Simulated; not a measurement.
Results at the PBE0-D4/def2-TZVP geometry: LUMO energy (ωB97M-V/def2-TZVPP) 1.03 eV; size of the dipole moment (B3LYP/def2-TZVPP) 1.93 D; HOMO–LUMO gap (PBE/def2-TZVPP) 3.93 eV.

Which molecule gave them?
A. `C[CH](F)[AlH2]`
B. `C[SiH]1[SiH2][Te]1`
C. `C1[SiH2][SiH2][Te]1`
D. `BNC(=C)C`

B. The others give `C[CH](F)[AlH2]`: -0.04, 1.64, 3.72; `C1[SiH2][SiH2][Te]1`: 0.43, 0.93, 3.15; `BNC(=C)C`: 1.27, 1.03, 4.19.

B3LYP here is the variant with VWN-RPA as its local correlation; programs differ in this.

Wall-clock time of a run on species here: PBE0-D4/def2-TZVP vibrational analysis, 2.4 min. It ran on 2 threads of Arm Neoverse V1. Shared host; development build.
